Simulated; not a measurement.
Reactions of C₃H₈BCl, SMILES `CB(C)CCl`.

Calculated with an electronic-structure code (gas phase, PBE0-D4/def2-TZVP geometries, no zero-point term in ΔE). CCSD(T)/CBS is the MP2 limit (def2-TZVPP, def2-QZVPP) plus CCSD(T) − MP2 in def2-TZVPP, frozen cores. This one scheme is used for every species. Functionals use def2-TZVPP. Elements past krypton have def2 core potentials. For Br, Ge, Sn outer-core shells are correlated without core-valence functions, which leaves a few kJ/mol of doubt a bond. Scalar relativity is left out up to krypton. One conformer a species, not always the lowest.

```tsv
reaction	CCSD(T)/CBS(def2) (kcal/mol)
`CB(C)CCl` + `F[CH]([SiH3])[ZnH]` → `C[B](C)[ZnH]` + `FC([SiH3])CCl`	?
`CB(C)CCl` + `B/C(C)=C/Cl` → `BB(C)CCl` + `CC(C)=CCl`	18.8
`CB(C)CCl` + `[CH3][SnH]([F])[SH]` → `CB(C)S` + `[CH3][SnH]([F])[CH2]Cl`	?
`CB(C)CCl` + NH₃ → `CB(C)N` + `CCl`	-29.5
`CB(C)CCl` + `O[SiH3]` → `CB(C)O[SiH3]` + `CCl`	-31.3
`CB(C)CCl` + H₂ → `CBC` + `CCl`	-2.2
`CB(C)CCl` + HBr → `ClCBr` + `CBC`	18.3
`CB(C)CCl` + `C#[C][GeH3]` → `C#[C][GeH2][CH2]Cl` + `CBC`	?
`CB(C)CCl` + `BN` → `CB(C)BN` + `CCl`	9.3
`CB(C)CCl` + `N[SiH3]` → `CB(C)N[SiH3]` + `CCl`	-29.2
```

Fill in the missing values. (Best estimate.)

Computed: `CB(C)CCl` + `F[CH]([SiH3])[ZnH]` → `C[B](C)[ZnH]` + `FC([SiH3])CCl`: +11.5 kcal/mol; `CB(C)CCl` + `[CH3][SnH]([F])[SH]` → `CB(C)S` + `[CH3][SnH]([F])[CH2]Cl`: +0.3 kcal/mol; `CB(C)CCl` + `C#[C][GeH3]` → `C#[C][GeH2][CH2]Cl` + `CBC`: +6.6 kcal/mol.

Largest T1 diagnostic: 0.015, for `F[CH]([SiH3])[ZnH]`.

Wall times of runs on species here (2 to 15 atoms): PBE0-D4/def2-TZVPP single point (25 runs), 0.05 to 6 s each; PBE0-D4/def2-TZVP vibrational analysis (18 runs), 0.15 s to 5.7 min each. They ran on 2 to 4 threads of various AMD EPYC, Arm Neoverse and Intel Xeon processors (where recorded). Some hosts were shared, and the program was a development build.
